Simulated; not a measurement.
Species: the tungsten ion W+. Configuration: [Xe] 4f14 5d4 6p1 (not the ground configuration).

Calculated with a radial shooting solver on a logarithmic mesh with Libxc functionals: Dirac Kohn-Sham, PBE, spin-unpolarised, spherical densities, finite nucleus; open shells are shared between the two j in proportion to 2j + 1; Fermi nuclear charge, rms radius 5.3658 fm.

Energy parts (eV):
part                       energy
total                  -439812.18
kinetic                 495278.09
electron-nucleus      -1097745.65
Hartree                 171493.41
exchange-correlation     -8838.03

Orbitals (lengths in bohr, moments of r in powers of bohr):
orbital,occ.,eigenvalue (eV),<1/r>,small-component weight
1s1/2,2,-69380.86,87.04,7.79e-02
2s1/2,2,-11974.79,21.18,1.76e-02
2p1/2,2,-11454.01,21.15,1.77e-02
2p3/2,4,-10101.33,17.77,1.60e-02
3s1/2,2,-2764.588,7.776,5.81e-03
3p1/2,2,-2532.078,7.692,5.75e-03
3p3/2,4,-2239.584,6.817,5.26e-03
3d3/2,4,-1847.212,6.711,5.14e-03
3d5/2,6,-1783.601,6.504,5.01e-03
4s1/2,2,-577.3815,3.267,1.91e-03
4p1/2,2,-480.8480,3.157,1.82e-03
4p3/2,4,-413.0691,2.853,1.63e-03
4d3/2,4,-254.3254,2.638,1.44e-03
4d5/2,6,-241.8356,2.565,1.39e-03
5s1/2,2,-87.8028,1.263,4.26e-04
5p1/2,2,-59.2379,1.133,3.50e-04
5p3/2,4,-49.4226,1.025,2.98e-04
4f5/2,6,-43.3078,2.101,9.82e-04
4f7/2,8,-41.0702,2.069,9.60e-04
5d3/2,1.6,-13.4590,0.6903,1.38e-04
5d5/2,2.4,-12.6574,0.6651,1.29e-04
6p1/2,0.333333,-8.1428,0.3448,3.72e-05
6p3/2,0.666667,-7.3123,0.3168,3.20e-05

The highest occupied level is 6p3/2 at -7.312 eV. The electron density at the nucleus is 1.424e+06 e/bohr^3.

Time and hardware: the calculation behind this took 0.24 s of wall time on one thread (processor not recorded).
